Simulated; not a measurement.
Isoelectronic series with 90 electrons, all held in the configuration [Rn] 5f4, which need not be the ground one along the series. Calculated with a radial shooting solver on a logarithmic mesh with Libxc functionals: scalar-relativistic Kohn-Sham, PBE, spin-polarised, spherical densities, point nucleus; open shells are filled with parallel spins first (spin-orbit coupling, left out, can overturn this in heavy ions). Total energies (hartree) and mean radii <r> (bohr) (* marks an orbital that is empty in some or all of the ions):

No12+: E (hartree) -36548.9251; 5f down* 0.8193; 6p down 1.224; 6p up 1.217; 5f up 0.8163
Lr13+: E (hartree) -37496.1811; 5f down* 0.7916; 6p down 1.187; 6p up 1.181; 5f up 0.7890
Rf14+: E (hartree) -38461.2221; 5f down* 0.7662; 6p down 1.152; 6p up 1.147; 5f up 0.7639
Db15+: E (hartree) -39444.4752; 5f down* 0.7428; 6p down 1.120; 6p up 1.115; 5f up 0.7407
Sg16+: E (hartree) -40446.3991; 5f down* 0.7212; 6p down 1.090; 6p up 1.085; 5f up 0.7193
Bh17+: E (hartree) -41467.4880; 5f down* 0.7010; 6p down 1.061; 6p up 1.057; 5f up 0.6993
Hs18+: E (hartree) -42508.2748; 5f down* 0.6822; 6p down 1.034; 6p up 1.030; 5f up 0.6807
Mt19+: E (hartree) -43569.3360; 5f down* 0.6646; 6p down 1.009; 6p up 1.005; 5f up 0.6632
Ds20+: E (hartree) -44651.2971; 5f down* 0.6481; 6p down 0.9846; 6p up 0.9810; 5f up 0.6467
Rg21+: E (hartree) -45754.8384; 5f down* 0.6325; 6p down 0.9617; 6p up 0.9584; 5f up 0.6312
Cn22+: E (hartree) -46880.7025; 5f down* 0.6177; 6p down 0.9400; 6p up 0.9368; 5f up 0.6166
Fl24+: E (hartree) -49202.7342; 5f down* 0.5906; 6p down 0.8995; 6p up 0.8967; 5f up 0.5896
Mc25+: E (hartree) -50400.7838; 5f down* 0.5780; 6p down 0.8806; 6p up 0.8780; 5f up 0.5771
Lv26+: E (hartree) -51624.9475; 5f down* 0.5660; 6p down 0.8625; 6p up 0.8601; 5f up 0.5651
Ts27+: E (hartree) -52876.4466; 5f down* 0.5546; 6p down 0.8452; 6p up 0.8429; 5f up 0.5538
Og28+: E (hartree) -54156.6502; 5f down* 0.5437; 6p down 0.8286; 6p up 0.8264; 5f up 0.5429

Run times: 16 timed runs behind this took 0.33 to 0.57 s of wall time each (median 0.43 s), on one thread (processor not recorded).
